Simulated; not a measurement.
Am53+, 42 electrons, occupied as [Kr] 4d6 (the NIST ground configuration).

All-electron calculation, non-relativistic Kohn-Sham, PBE, spin-polarised, spherical densities, point nucleus; open shells are filled with parallel spins first (spin-orbit coupling, left out, can overturn this in heavy ions); relativity is left out, which matters for an element this heavy. Program: a radial shooting solver on a logarithmic mesh with Libxc functionals.

Energy parts (eV):
| part | energy |
|---|---|
| total | -697880.27 |
| kinetic | 697813.08 |
| electron-nucleus | -1528559.67 |
| Hartree | 142255.50 |
| exchange-correlation | -9389.18 |

Orbitals (lengths in bohr, moments of r in powers of bohr; r(max) is where P^2 peaks):
| orbital | occ. | eigenvalue (eV) | <r^2> | <r> | r(max) |
|---|---|---|---|---|---|
| 1s up | 1 | -110118.4 | 0.0003383 | 0.01591 | 0.01057 |
| 1s down | 1 | -110118.2 | 0.0003383 | 0.01591 | 0.01057 |
| 2s up | 1 | -21480.42 | 0.005176 | 0.06649 | 0.05712 |
| 2s down | 1 | -21473.35 | 0.005175 | 0.06649 | 0.05711 |
| 2p up | 3 | -20893.20 | 0.003797 | 0.05605 | 0.04419 |
| 2p down | 3 | -20887.73 | 0.003796 | 0.05604 | 0.04418 |
| 3s up | 1 | -7408.978 | 0.03020 | 0.1630 | 0.1531 |
| 3s down | 1 | -7405.104 | 0.03015 | 0.1629 | 0.1530 |
| 3p up | 3 | -7130.434 | 0.02744 | 0.1543 | 0.1433 |
| 3p down | 3 | -7126.735 | 0.02740 | 0.1542 | 0.1432 |
| 3d up | 5 | -6618.298 | 0.02061 | 0.1334 | 0.1114 |
| 3d down | 5 | -6613.050 | 0.02060 | 0.1334 | 0.1115 |
| 4s up | 1 | -3517.401 | 0.1142 | 0.3190 | 0.3159 |
| 4s down | 1 | -3504.170 | 0.1144 | 0.3194 | 0.3160 |
| 4p up | 3 | -3388.528 | 0.1115 | 0.3142 | 0.3103 |
| 4p down | 3 | -3375.057 | 0.1118 | 0.3146 | 0.3104 |
| 4d up | 5 | -3158.058 | 0.1034 | 0.3010 | 0.2930 |
| 4d down | 1 | -3144.039 | 0.1037 | 0.3013 | 0.2931 |
| 5s up | 0 | -2047.706 | 0.3218 | 0.5371 | 0.5555 |
| 5s down | 0 | -2042.362 | 0.3228 | 0.5380 | 0.5563 |
| 5p up | 0 | -1983.569 | 0.3230 | 0.5370 | 0.5557 |
| 5p down | 0 | -1978.229 | 0.3241 | 0.5379 | 0.5566 |

The highest occupied level is 4d down at -3144.0 eV. The electron density at the nucleus is 6.199e+05 e/bohr^3. For comparison, the ionisation energy in NIST's Atomic Spectra Database is 3178 eV (theoretical). In exact Kohn-Sham theory the highest level is minus the ionisation energy; the functional's error, spin-orbit coupling or QED terms that a run lacks, the filling of open shells and the uncertainty of a tabulated value can all part the two. Summed over all electrons, <r^2> = 1.984 bohr^2, which gives a Langevin (diamagnetic) susceptibility term of -1.57 x 10^-6 cm^3/mol. Spin moment in Bohr magnetons: 4.

Cost: the run behind this took 0.15 s (wall time) on one thread (processor not recorded).
